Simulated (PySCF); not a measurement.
**Finite-field polarisability of F⁺ (fluorine, charge +1)**

[He] 2s2 2p4, high-spin 3P determinant. Calculation: PySCF 2.14, in dyall-av2z (11s7p2d, 42 functions); no relativity, point nucleus. Frozen: 1s2. Energy changes in a uniform field (μhartree):

```
axis  F (au)        HF       MP2      CCSD   CCSD(T)
   x   0.011  -103.936  -105.090  -104.964  -105.160
   x   0.022  -415.765  -420.386  -419.881  -420.666
   y   0.012  -107.582  -112.007  -112.998  -113.372
   y   0.024  -430.439  -448.162  -452.127  -453.626
```

By symmetry the remaining axis equals x.

(1) Derive α along x at CCSD(T) from the two fields.

(2) And the mean polarisability at each level?

A double-zeta set is small for polarisabilities.

Results:

(1) With ΔE = −αF²/2 − γF⁴/24, α = −(16 ΔE(F) − ΔE(2F))/(6F²) = 1.738 bohr³.

(2) The components xx, yy, zz at CCSD(T) are 1.738, 1.574, 1.738, the third axis being equal by symmetry to one of the two computed. Means: HF 1.643, MP2 1.676, CCSD 1.680, CCSD(T) 1.684 bohr³.
